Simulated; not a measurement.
The numbers below are computed, except where a source is named.
All-electron atom: Sn+ in [Kr] 4d(3/2: 3, 5/2: 6) 5s2 5p(1/2: 2, 3/2: 0) (not the ground configuration). Level of theory: Dirac Kohn-Sham, BLYP, spin-unpolarised, spherical densities, finite nucleus; Fermi nuclear charge, rms radius 4.6519 fm (a radial shooting solver on a logarithmic mesh with Libxc functionals).

Radial electron density D(r) = 4 pi r^2 rho(r):

r (bohr)  D(r) (e/bohr)
0.004265          16.96
0.005689          25.15
0.007588          35.59
0.0102            47.67
0.01361           58.39
0.01815           64.69
0.0242            64.16
0.03228           58.82
0.04306           56.69
0.05789           65.75
0.07721           79.58
0.103             79.94
0.1374            64.05
0.1832            57.33
0.2463            67.03
0.3285            58.49
0.4381            30.78
0.5844            20.43
0.7794            23.15
1.048             16.51
1.398             7.610
1.864             3.661
2.486             2.027
3.316            0.8315
4.458            0.1869
5.946           0.02092
7.931         0.0009101

D(r) has 4 maxima, at r = 0.0205, 0.0899, 0.265, 0.767 bohr, and minima at 0.0401, 0.173, 0.571 bohr, inside which lie 2.03, 11.21, 28.99 electrons.

Timing: the calculation behind this took 0.17 s of wall time on one thread (processor not recorded).
